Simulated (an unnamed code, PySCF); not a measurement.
Al(F)2(Cl)(SH2) (AlClF2H2S), SMILES S.[F][Al]([F])[Cl] (of its parts, which are bonded in the computed structure), neutral, multiplicity 1. Atoms are numbered in the order given.

```xyz
7

Al     0.6181    -0.0023     0.2106
F      1.7880    -0.7582    -0.6923
F      0.7089    -0.1583     1.8677
Cl    -0.2385     1.7641    -0.5426
S     -1.3143    -1.5572    -0.0357
H     -1.3582    -1.7575     1.3024
H     -2.2232    -0.5556     0.0009
```
Charge 0, spin multiplicity 1.

Geometry optimised at PBE0-D3(BJ)/def2-SVP. The structure was generated by enumeration; whether it is a known compound was not checked.

Two levels are set side by side: PBE-D3(BJ)/def2-SVP (unnamed code) and PBE0-D3(BJ)/def2-SVP (unnamed code). Each level has its own optimised geometry; the coordinates shown are those of the second. Frequencies come from the Hessian of PySCF at each geometry. Differences are taken from unrounded values.

| quantity | PBE0-D3(BJ) | PBE-D3(BJ) | PBE-D3(BJ) minus PBE0-D3(BJ) |
|---|---|---|---|
| mean bond length (Å) | 1.771 | 1.787 | 0.016 |
| bond Al1–F2 (Å) | 1.660 | 1.674 | 0.014 |
| bond Al1–F3 (Å) | 1.667 | 1.682 | 0.015 |
| bond Al1–Cl4 (Å) | 2.103 | 2.118 | 0.015 |
| bond Al1–S5 (Å) | 2.492 | 2.520 | 0.027 |
| bond S5–H6 (Å) | 1.354 | 1.366 | 0.012 |
| bond S5–H7 (Å) | 1.353 | 1.365 | 0.012 |
| highest harmonic wavenumber (cm⁻¹) | 2722 | 2620 | -102 |
| mean harmonic wavenumber (cm⁻¹) | 734 | 706 | -29 |
| zero-point energy (kcal/mol) | 15.74 | 15.13 | -0.61 |

GGA bonds tend to be longer and softer than those of functionals with exact exchange. Differences between two approximate levels are no errors against the true value.
